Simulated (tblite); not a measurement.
HF$_{2}$, charge -1, singlet, at a GFN2-xTB geometry; tblite with GFN1-xTB.

tblite was given this input:
```
$ tblite run mol.xyz --method gfn1 --charge -1 --spin 0 --guess eeq --json tblite.json --no-restart

# file mol.xyz
3

F     -0.00000000    -0.00000000    -1.14069843
H      0.00000000     0.00000000     0.00000000
F      0.00000000     0.00000000     1.14069843
```

What does tblite print? Leave out banner, timings and long lists.


```
xTB calculator
 | screened Coulomb repulsion
 | Coulomb electrostatics
 |  * isotropic Klopman-Ohno-Mataga-Nishimoto electrostatics
 |  * onsite third-order electrostatics
 | DFT-D3(BJ) dispersion correction

halogen bonding energy    0.0000000000000E+00 Eh
repulsion energy          4.1778123653952E-03 Eh
dispersion energy        -1.4864042900863E-04 Eh
number of electrons       1.6000000000000E+01 e
integral cutoff           1.9731147476801E+01 bohr

------------------------------------------------------------
  cycle        total energy    energy error   density error
------------------------------------------------------------
      1     -11.06316085839  -1.1067190E+01   2.6728876E-01
      2     -11.06330397106  -1.4311267E-04   1.5764508E-01
      3     -11.06334928192  -4.5310863E-05   5.3039338E-03
      4     -11.06335066519  -1.3832645E-06   7.5990041E-04
      5     -11.06335069942  -3.4237715E-08   9.6685322E-07
------------------------------------------------------------

electronic energy        -1.1067379871360E+01 Eh
total energy             -1.1063350699423E+01 Eh

Post processing:
 | Mayer-Wiberg bond orders

[Info] JSON dump of results written to 'tblite.json'
```
